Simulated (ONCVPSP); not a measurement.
## Pseudopotential generation for Rn (Z = 86): ONCV, PBEsol, scalar-relativistic.

* Element: radon
* Generator: ONCVPSP 4.0.1
* Type: optimised norm-conserving Vanderbilt (ONCV)
* Functional: PBEsol
* Relativity: scalar-relativistic
* Frozen core: [Xe] 4f14 5d10
* Valence charge: 8
* Reference configuration: 6s2 6p4 (charge +2)
* Partial waves: 6s: rc 1.60 bohr, ncon 4, nbas 7, qcut 4.6 1/bohr, 3 projectors, debl 2.6 Ha; 6p: rc 2.05 bohr, ncon 3, nbas 6, qcut 4.1 1/bohr, 2 projectors, debl 2.7 Ha
* Local potential: polynomial inside 1.50 bohr (lpopt 5, dvloc0 -1 Ha)
* Core correction: Teter function, fcfact 3.25, rcfact 1.05

All-electron outer shells of the reference configuration (PBEsol, scalar-relativistic, ld1.x):

```tsv
shell	level (eV)	outermost node (bohr)	outermost maximum (bohr)
5p	-147.66	0.45	0.81
5d	-66.06	0.48	0.94
6s	-40.63	0.90	1.62
6p	-25.01	1.04	1.98
```

Q: Is a potential produced?

A: No. ONCVPSP 4.0.1 stopped with "ERROR pspot: first pseudo wave function has node, program will stop": the optimised pseudo-wave of the first projector has a node, so the radial equation cannot be inverted for a potential. It happened in the s channel.

The ONCVPSP run behind this lasted 0.7 s of wall time on one thread (processor not recorded).
